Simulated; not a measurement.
Program: an electronic-structure code.

input.yaml

```yaml
crystal:
  periodic: [false, false, false]
  atoms:
    - { symbol: Si, position_ang: [-0.084108, 0.102104, 0.017529] }
    - { symbol: Si, position_ang: [-0.229017, 0.209081, 2.355916] }
    - { symbol: H, position_ang: [-1.629623, 0.164577, 2.85586] }
    - { symbol: H, position_ang: [0.466507, -0.991, 2.934801] }
    - { symbol: H, position_ang: [0.452072, 1.40368, 2.923982] }
    - { symbol: Si, position_ang: [2.199796, 0.144649, -0.553638] }
    - { symbol: H, position_ang: [2.537177, -0.942842, -1.50653] }
    - { symbol: H, position_ang: [2.533667, 1.450071, -1.193154] }
    - { symbol: H, position_ang: [3.049554, 0.013971, 0.661015] }
    - { symbol: Si, position_ang: [-1.178148, 1.963212, -0.89949] }
    - { symbol: H, position_ang: [-2.625159, 1.953822, -0.546311] }
    - { symbol: H, position_ang: [-0.580092, 3.230623, -0.394423] }
    - { symbol: H, position_ang: [-1.058871, 1.949434, -2.383861] }
    - { symbol: Si, position_ang: [-1.141466, -1.884476, -0.675678] }
    - { symbol: H, position_ang: [-1.49555, -2.730017, 0.496761] }
    - { symbol: H, position_ang: [-2.410174, -1.555222, -1.38734] }
    - { symbol: H, position_ang: [-0.276638, -2.662757, -1.597871] }
    - { symbol: F, position_ang: [1.482996, -2.543029, 0.882375] }
    - { symbol: H, position_ang: [1.242177, -2.19838, 1.724556] }
basis:
  gaussian: { orbitals: "6-31G*" }
hamiltonian:
  xc: b3lyp
  dispersion: d4
neb:
  order_check: false
  images: 5
  f_tol: 0.05
  max_iterations: 8
  final_atoms:
    - { symbol: Si, position_ang: [-0.06708622, -0.67508973, -0.3837759] }
    - { symbol: Si, position_ang: [0.42586948, 0.54949682, 3.51498726] }
    - { symbol: H, position_ang: [-0.97344205, 0.7076996, 3.04450783] }
    - { symbol: H, position_ang: [0.64646678, -0.82914999, 4.01500957] }
    - { symbol: H, position_ang: [0.67473153, 1.51793639, 4.61706347] }
    - { symbol: Si, position_ang: [2.17006787, -0.32226053, -1.01818001] }
    - { symbol: H, position_ang: [2.936989, -1.59783607, -1.03276692] }
    - { symbol: H, position_ang: [2.1641118, 0.24347453, -2.39702822] }
    - { symbol: H, position_ang: [2.85074782, 0.64165047, -0.11243912] }
    - { symbol: Si, position_ang: [-1.22777061, 1.37283178, -0.32894168] }
    - { symbol: H, position_ang: [-2.5841137, 1.2113369, 0.26079929] }
    - { symbol: H, position_ang: [-0.48787762, 2.41771488, 0.42724081] }
    - { symbol: H, position_ang: [-1.37524046, 1.8294976, -1.74011401] }
    - { symbol: Si, position_ang: [-1.11964617, -2.13395209, -1.90246085] }
    - { symbol: H, position_ang: [-2.53588675, -2.3839572, -1.51883517] }
    - { symbol: H, position_ang: [-1.09892519, -1.49881561, -3.24995273] }
    - { symbol: H, position_ang: [-0.40573386, -3.43773812, -1.98164603] }
    - { symbol: F, position_ang: [-0.10033687, -1.38089173, 1.10040108] }
    - { symbol: H, position_ang: [1.36217523, 0.84555312, 2.40063031] }
  initial_path:
    images:
      - { positions_ang: [[-0.084108, 0.102104, 0.017529], [-0.229017, 0.209081, 2.355916], [-1.629623, 0.164577, 2.85586], [0.466507, -0.991, 2.934801], [0.452072, 1.40368, 2.923982], [2.199796, 0.144649, -0.553638], [2.537177, -0.942842, -1.50653], [2.533667, 1.450071, -1.193154], [3.049554, 0.013971, 0.661015], [-1.178148, 1.963212, -0.89949], [-2.625159, 1.953822, -0.546311], [-0.580092, 3.230623, -0.394423], [-1.058871, 1.949434, -2.383861], [-1.141466, -1.884476, -0.675678], [-1.49555, -2.730017, 0.496761], [-2.410174, -1.555222, -1.38734], [-0.276638, -2.662757, -1.597871], [1.482996, -2.543029, 0.882375], [1.242177, -2.19838, 1.724556]] }
      - { positions_ang: [[-0.05568819, 0.06829008, 0.01173148], [-0.15367894, 0.13826658, 2.42732064], [-1.5266739, -0.02484326, 2.92216472], [0.64457792, -0.97562985, 2.97576041], [0.40427596, 1.3811856, 2.96936556], [2.16513497, 0.09325227, -0.61435717], [2.54008906, -1.09120697, -1.30629563], [2.41092785, 1.19538416, -1.467935], [3.01818289, 0.23150852, 0.51782842], [-1.12990221, 1.91512979, -0.84565679], [-2.55653198, 1.80037733, -0.71825435], [-0.72185513, 3.10351581, -0.16425833], [-0.82507984, 2.07048619, -2.23398328], [-1.11199832, -1.85764295, -0.6983505], [-1.56896943, -2.64509381, 0.45473562], [-2.28983447, -1.5074827, -1.50372477], [-0.21412629, -2.679857, -1.51703533], [1.22017287, -2.24670649, 0.78647251], [1.00607719, -1.8914323, 1.71897076]] }
      - { positions_ang: [[-0.02726839, 0.03447615, 0.00593396], [-0.07834089, 0.06745216, 2.49872529], [-1.4237248, -0.21426353, 2.98846945], [0.82264885, -0.96025969, 3.01671983], [0.35647991, 1.35869121, 3.01474912], [2.13047395, 0.04185554, -0.67507634], [2.54300111, -1.23957194, -1.10606125], [2.28818871, 0.94069731, -1.74271599], [2.98681177, 0.44904605, 0.37464184], [-1.08165642, 1.86704757, -0.79182358], [-2.48790496, 1.64693267, -0.89019769], [-0.86361826, 2.97640861, 0.06590635], [-0.59128868, 2.19153838, -2.08410555], [-1.08253064, -1.8308099, -0.721023], [-1.64238887, -2.56017062, 0.41271024], [-2.16949493, -1.45974341, -1.62010955], [-0.15161459, -2.696957, -1.43619967], [0.95734975, -1.95038398, 0.69057002], [0.76997738, -1.5844846, 1.71338553]] }
      - { positions_ang: [[0.00115142, 0.00066223, 0.00013644], [-0.00300283, -0.00336226, 2.57012993], [-1.3207757, -0.40368379, 3.05477417], [1.00071977, -0.94488954, 3.05767924], [0.30868387, 1.33619681, 3.06013268], [2.09581292, -0.00954118, -0.73579551], [2.54591317, -1.38793691, -0.90582688], [2.16544956, 0.68601047, -2.01749699], [2.95544066, 0.66658357, 0.23145526], [-1.03341064, 1.81896536, -0.73799036], [-2.41927795, 1.493488, -1.06214104], [-1.00538139, 2.84930142, 0.29607102], [-0.35749752, 2.31259058, -1.93422783], [-1.05306296, -1.80397685, -0.74369549], [-1.7158083, -2.47524742, 0.37068486], [-2.0491554, -1.41200411, -1.73649432], [-0.08910288, -2.714057, -1.355364], [0.69452662, -1.65406146, 0.59466753], [0.53387756, -1.27753689, 1.70780029]] }
      - { positions_ang: [[-0.02159446, -0.22458843, -0.12783434], [0.13995461, 0.1809241, 2.88508238], [-1.20499781, -0.03322266, 3.05135206], [0.88263544, -0.90630969, 3.37678935], [0.43069976, 1.39677667, 3.57910961], [2.12056457, -0.11378097, -0.82992367], [2.67627178, -1.4579033, -0.94814023], [2.16500364, 0.53849849, -2.1440074], [2.92054304, 0.65827254, 0.1168238], [-1.09819729, 1.67025417, -0.6016408], [-2.4742232, 1.39943763, -0.62116093], [-0.83288014, 2.70543924, 0.33979428], [-0.69674517, 2.15155958, -1.86952322], [-1.07525736, -1.9139686, -1.12995061], [-1.98916778, -2.44481735, -0.25915515], [-1.73241199, -1.44094128, -2.24098046], [-0.19464654, -2.95528404, -1.56412468], [0.42957213, -1.56300489, 0.76324538], [0.80997679, -0.56984022, 1.93874363]] }
      - { positions_ang: [[-0.04434034, -0.44983908, -0.25580512], [0.28291204, 0.36521046, 3.20003482], [-1.08921993, 0.33723847, 3.04792994], [0.76455111, -0.86772984, 3.69589946], [0.55271564, 1.45735653, 4.09808654], [2.14531622, -0.21802075, -0.92405184], [2.80663039, -1.52786969, -0.99045357], [2.16455772, 0.39098651, -2.27051781], [2.88564543, 0.64996151, 0.00219234], [-1.16298395, 1.52154298, -0.46529124], [-2.52916845, 1.30538726, -0.18018082], [-0.66037888, 2.56157706, 0.38351755], [-1.03599282, 1.99052859, -1.80481862], [-1.09745177, -2.02396034, -1.51620573], [-2.26252727, -2.41438728, -0.88899516], [-1.41566859, -1.46987844, -2.7454666], [-0.3001902, -3.19651108, -1.77288535], [0.16461763, -1.47194831, 0.93182323], [1.08607601, 0.13785645, 2.16968697]] }
      - { positions_ang: [[-0.06708622, -0.67508973, -0.3837759], [0.42586948, 0.54949682, 3.51498726], [-0.97344205, 0.7076996, 3.04450783], [0.64646678, -0.82914999, 4.01500957], [0.67473153, 1.51793639, 4.61706347], [2.17006787, -0.32226053, -1.01818001], [2.936989, -1.59783607, -1.03276692], [2.1641118, 0.24347453, -2.39702822], [2.85074782, 0.64165047, -0.11243912], [-1.22777061, 1.37283178, -0.32894168], [-2.5841137, 1.2113369, 0.26079929], [-0.48787762, 2.41771488, 0.42724081], [-1.37524046, 1.8294976, -1.74011401], [-1.11964617, -2.13395209, -1.90246085], [-2.53588675, -2.3839572, -1.51883517], [-1.09892519, -1.49881561, -3.24995273], [-0.40573386, -3.43773812, -1.98164603], [-0.10033687, -1.38089173, 1.10040108], [1.36217523, 0.84555312, 2.40063031]] }
  spring: -5.0
```

Launched with:

```bash
$ dft run input.yaml --threads 4 --pin off --max-ram 5120MiB --backend cpu --events-out ev --progress --plain --runs-dir out
```

What does the program answer?

The input was rejected before any iteration.

```
Error: invalid value for `neb.spring`: must be finite and > 0; got -5 eV/Å²
```

The B3LYP-D4/6-31G* path search behind this (19 atoms in its input) lasted 0.03 s of wall time on 4 threads of Intel Xeon 6975P-C (Granite Rapids). The host was shared, so the time is rough. The program was a development build.
